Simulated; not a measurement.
Reaction (cleavage of the Si–Si bond): `[AlH2][SiH2][SiH2]Cl` + `[OH][AlH2]` → `[AlH2][O][SiH2][AlH2]` + `[SiH3]Cl`

Computed with an electronic-structure code on PBE0-D4/def2-TZVP structures; ΔE is electronic, products minus reactants. CCSD(T)/CBS adds triple-zeta CCSD(T) − MP2 to the extrapolated MP2 energy (def2 sets, frozen cores). This one scheme is used for every species. Functionals use def2-TZVPP. Each species was taken in one conformer, which may not be the lowest. Close contacts that the SMILES don't draw, and that count in the energies: Cl···Al 2.53 Å in `[AlH2][SiH2][SiH2]Cl`.

(1) Is it downhill or uphill in electronic energy at CCSD(T)/CBS, and by how much? (Best estimate.)

(2) What do these levels give: LDA (SPW92), r2SCAN-D4, PBE0-D4, ωB97M-V, B2PLYP, BLYP, RPA@PBE/def2-TZVPP, HF/def2-SVP, MP2/def2-TZVPP, CCSD/def2-TZVPP, HF/CBS(def2), MP2/CBS(def2)? (Best estimate.)

Largest T1 diagnostic among the species: 0.013.

## Answers

(1) The program gave: Downhill: ΔE = -13.9 kcal/mol.

(2) The calculation gave: LDA (SPW92) -4.8, r2SCAN-D4 -11.6, PBE0-D4 -9.2, ωB97M-V -13.4, B2PLYP -17.0, BLYP -16.6, RPA@PBE/def2-TZVPP -15.2, HF/def2-SVP -23.5, MP2/def2-TZVPP -14.9, CCSD/def2-TZVPP -16.5, HF/CBS(def2) -28.3, MP2/CBS(def2) -14.5 kcal/mol.

From BLYP to BHLYP (50 % exact exchange), in def2-TZVPP and without D4, ΔE moves by −4.0 kcal/mol. In def2-TZVPP, CCSD(T) changes the Hartree–Fock value by +13.2 kcal/mol (the triples alone add +2.2 kcal/mol) and MP2 changes it by +12.6 kcal/mol.

Wall-clock times of runs on species here (5 to 10 atoms): CCSD(T)/def2-SVP single point (4 runs), 0.51 to 3.3 s each; r2SCAN-D4/def2-TZVPP single point (4 runs), 1.3 to 8 s each; PBE0-D4/def2-TZVP relaxation (4 runs), 2.9 to 71 s each; CCSD(T)/def2-TZVPP single point (4 runs), 2.6 s to 6.9 min each. They ran on 2 threads of Arm Neoverse V2 (where recorded). Some hosts were shared with other jobs. The program was a development build.
